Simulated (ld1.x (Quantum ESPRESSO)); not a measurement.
actinium: excitation energies, all-electron against TM

- Element: Ac (Z = 89)
- Generator: ld1.x (Quantum ESPRESSO) 7.5
- Type: norm-conserving Troullier–Martins (Kleinman–Bylander form)
- Functional: LDA (PZ)
- Relativity: scalar-relativistic
- Frozen core: [Rn]
- Valence charge: 3
- Reference configuration: 6d1 7s2 7p0
- Partial waves: 7p (bound, empty): rc 4.15 bohr; 6d (bound): rc 4.20 bohr; 5f channel at 0.05 Ry: rc 3.55 bohr; 7s (bound): rc 3.70 bohr
- Local potential: the s channel
- Core correction: none

Energies are relative to the spin-unpolarised reference configuration 6d1 7s2 7p0; without spin polarisation the order of configurations can differ from experiment. Spin-polarised rows fill each open shell by Hund’s rule, majority spin first.

(1) Give the all-electron excitation energy and the error of the potential for: 6d1 7s1 7p0; 6d1 7s0 7p0; 6d1 7s1.5 7p0; 6d1.5 7s1.5 7p0; 6d1 7s1 7p1; 6d1 7s0 7p1; 6d2 7s1 7p0; 6d1 7s2 7p0 (spin-polarised); 6d1 7s1 7p0 (spin-polarised).

Levels in the configuration 6d2 7s1 7p0:

```tsv
level	all-electron (eV)	pseudo (eV)
6d	-1.976	-1.989
7s	-3.816	-3.787
```

Answers

(1)

```json
{"valence configuration": "6d1 7s1 7p0", "charge": "+1", "ΔE all-electron (eV)": "6.459", "error AE − PS (meV)": "+16"}
{"valence configuration": "6d1 7s0 7p0", "charge": "+2", "ΔE all-electron (eV)": "17.986", "error AE − PS (meV)": "+129"}
{"valence configuration": "6d1 7s1.5 7p0", "charge": "+0.5", "ΔE all-electron (eV)": "2.624", "error AE − PS (meV)": "+2.6"}
{"valence configuration": "6d1.5 7s1.5 7p0", "charge": "0", "ΔE all-electron (eV)": "0.872", "error AE − PS (meV)": "+5.9"}
{"valence configuration": "6d1 7s1 7p1", "charge": "0", "ΔE all-electron (eV)": "2.923", "error AE − PS (meV)": "+8.2"}
{"valence configuration": "6d1 7s0 7p1", "charge": "+1", "ΔE all-electron (eV)": "10.130", "error AE − PS (meV)": "+69"}
{"valence configuration": "6d2 7s1 7p0", "charge": "0", "ΔE all-electron (eV)": "1.776", "error AE − PS (meV)": "+22"}
{"valence configuration": "6d1 7s2 7p0 (spin-polarised)", "charge": "0", "ΔE all-electron (eV)": "-0.084", "error AE − PS (meV)": "+101"}
{"valence configuration": "6d1 7s1 7p0 (spin-polarised)", "charge": "+1", "ΔE all-electron (eV)": "6.032", "error AE − PS (meV)": "+385"}
```

Run time: the run behind this took 2.6 s of wall time on one thread (processor not recorded).
